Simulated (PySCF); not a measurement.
A species of formula C3H12Si2 has this rotational fingerprint, computed with PBE0-D3(BJ)/def2-SVP geometry optimisation, gas phase in PySCF 2.14.0:

```
Rotational constants : A = 3943, B = 1634, C = 1590 MHz
Dipole components    : |μa| = 1.07 D, |μb| = 0.14 D, |μc| = 0.01 D
Inertial defect      : -119.56 u·Å²
κ                    : -0.96
```

Question: Which structure is it? (One computed conformer of each.)
A. `[CH3:1][C@H:2]([SiH3:3])[CH2:4][SiH3:5]` with C1–C2–C4–Si5 -61°
B. `[CH3:1][CH:2]([CH3:3])[SiH2:4][SiH3:5]` with C1–C2–Si4–Si5 -67°
C. `[CH3:1][SiH2:2][CH2:3][CH2:4][SiH3:5]` with C1–Si2–C3–C4 180°, Si2–C3–C4–Si5 180°
D. `[CH3:1][CH2:2][CH2:3][SiH2:4][SiH3:5]` with C1–C2–C3–Si4 180°, C2–C3–Si4–Si5 62°
E. Si(SiH3)Me3, `C[Si](C)(C)[SiH3]`

Answer: B. It is CC(C)[SiH2][SiH3]. The candidates at the same level (rigid rotor, commonest isotopes):

```csv
SMILES,A (MHz),B (MHz),C (MHz),μa (D),μb (D),μc (D),Δ (u·Å²),point group,rotor
C[SiH2]CC[SiH3],10499,954.0,907.9,0.75,0.42,0.00,-21.25,Cs,near-prolate asymmetric top
CC(C)[SiH2][SiH3],3943,1634,1590,1.07,0.14,0.01,-119.56,–,–
C[C@H]([SiH3])C[SiH3],5932,1370,1188,0.05,0.18,0.00,-28.57,C1,near-prolate asymmetric top
CCC[SiH2][SiH3],4979,1286,1098,1.03,0.05,0.16,-33.96,C1,near-prolate asymmetric top
C[Si](C)(C)[SiH3],3014,1893,1892,1.34,0.00,0.00,-167.45,near C3v,–
```

`CCC[SiH2][SiH3]` has C 31 % too low; `C[C@H]([SiH3])C[SiH3]` has A 50 % too high; `C[SiH2]CC[SiH3]` has A 166 % too high; `C[Si](C)(C)[SiH3]` has A 24 % too low. No structure here is proved a minimum.

Cost: 5 timed runs behind this (PBE0-D3(BJ)/def2-SVP geometry optimisation; inputs of 17 atoms) took 35 s to 2.2 min of wall time each (median 73 s), on one thread of Intel Xeon Platinum 8259CL or Intel Xeon at 2.5 GHz (where recorded). Some hosts were shared with other jobs, which can slow a run.
